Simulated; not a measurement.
C4H7FSi (`CC1(F)C=C1[SiH3]`). Charge 0, multiplicity 1. The geometry is a stationary point of PBE0-D4/def2-TZVP.

```xyz
13

C     1.797    0.796    0.149
C     0.682   -0.009    0.741
F     0.463    0.419    2.050
C     0.351   -1.389    0.451
C    -0.512   -0.505    0.016
Si   -2.094   -0.068   -0.823
H     2.716    0.658    0.724
H     1.547    1.859    0.163
H     1.979    0.491   -0.882
H     0.608   -2.432    0.554
H    -2.772   -1.295   -1.310
H    -2.968    0.647    0.139
H    -1.797    0.826   -1.971
```

Task: What is the dipole moment at ωB97M-V/def2-TZVPP? (Best estimate.)

Result: the program gave: 2.01 D, with components (0.28, -0.97, -1.74) D in this frame, pointing from negative to positive charge.

Task: And with PBE, r2SCAN, B3LYP? (Best estimate.)

Result: Computed: PBE 1.85 D, r2SCAN 1.93 D, B3LYP 2.00 D.

Task: Give the Mulliken charges with ωB97M-V, PBE, B3LYP in def2-TZVPP. (Best estimate.)

Result: Computed: 
```tsv
atom	ωB97M-V	PBE	B3LYP
C1	-0.28	-0.24	-0.23
C2	0.17	0.20	0.24
F3	-0.24	-0.21	-0.26
C4	-0.17	-0.18	-0.19
C5	-0.13	-0.08	-0.13
Si6	0.22	0.23	0.31
H7	0.11	0.09	0.09
H8	0.11	0.09	0.09
H9	0.09	0.08	0.08
H10	0.18	0.15	0.18
H11	-0.02	-0.05	-0.06
H12	-0.01	-0.04	-0.05
H13	-0.02	-0.05	-0.06
```

B3LYP here is the variant with VWN-RPA as its local correlation; programs differ in this.

Wall times of runs on this molecule (13 atoms): PBE0-D4/def2-TZVPP single point, 4.8 s; wB97M-V/def2-TZVPP single point, 13 s; PBE0-D4/def2-TZVP relaxation, 48 s. They ran on 4 threads of Intel Xeon at 2.6 GHz. The hosts were shared with other jobs. The program was a development build.
